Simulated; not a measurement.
The input (input.yaml):

```yaml
crystal:
  periodic: [false, false, false]
  atoms:
    - { symbol: Si, position_ang: [0.044124, -0.006184, -0.255712] }
    - { symbol: H, position_ang: [-0.097534, 0.099838, 2.397016] }
    - { symbol: "N", position_ang: [1.653658, -0.032655, -0.8493] }
    - { symbol: H, position_ang: [2.280439, -0.811055, -0.658292] }
    - { symbol: H, position_ang: [2.162127, 0.839566, -0.960387] }
    - { symbol: H, position_ang: [-0.599473, 1.248914, -0.767678] }
    - { symbol: F, position_ang: [-0.757867, -1.29788, -0.850552] }
    - { symbol: O, position_ang: [0.031973, -0.084042, 3.356043] }
    - { symbol: H, position_ang: [-0.520147, -0.863602, 3.489062] }
magnetization:
  spin_polarized: true
  initial_magnetization: 1
basis:
  gaussian: { orbitals: def2-SVP }
hamiltonian:
  xc: pbe0
relax:
  f_tol: 0.03
  max_steps: 50
```

Command:

```bash
$ dft run input.yaml --threads 2 --pin off --max-ram 3072MiB --backend cpu --events-out ev --progress --plain --runs-dir out
```

Hardware: 2 threads of Arm Neoverse V2, with other jobs on the host.

Problem. Roughly how long does this run take, and how much memory?

Solution. 74 s, with a peak of 0.21 GiB, for 27 ionic steps.
